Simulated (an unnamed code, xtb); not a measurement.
Molecule: PbCl2 (charge 0, triplet). This is an excited triplet: at this geometry the singlet lies 1.35 eV lower at RI-MP2/CBS(def2-TZVPPD,def2-QZVPPD)+[CCSD(T)-MP2]/def2-TZVPPD. SMILES: [Cl][Pb][Cl]

Atoms: Pb1, Cl2, Cl3. Bonds: Pb1-Cl2, Pb1-Cl3.

Optimised bond lengths (Å) and angles (degrees) at several levels: GFN-FF with xtb; GFN1-xTB with xtb; GFN2-xTB with xtb; HF/def2-TZVP with the unnamed code; PBE/def2-TZVP with the unnamed code; B3LYP-D3(BJ)/def2-TZVP with the unnamed code; PBE0/def2-TZVP with the unnamed code.

```tsv
coordinate	GFN-FF	GFN1-xTB	GFN2-xTB	HF/def2-TZVP	PBE/def2-TZVP	B3LYP-D3(BJ)/def2-TZVP	PBE0/def2-TZVP
Pb1-Cl2	2.407	?	2.687	2.727	2.686	2.705	2.665
Cl2-Pb1-Cl3	175.8	?	58.6	57.8	59.7	59.4	58.8
```

**Question.** Complete the blanks.

**Answer.** 
- Pb1-Cl2, GFN1-xTB: 2.687
- Cl2-Pb1-Cl3, GFN1-xTB: 57.8
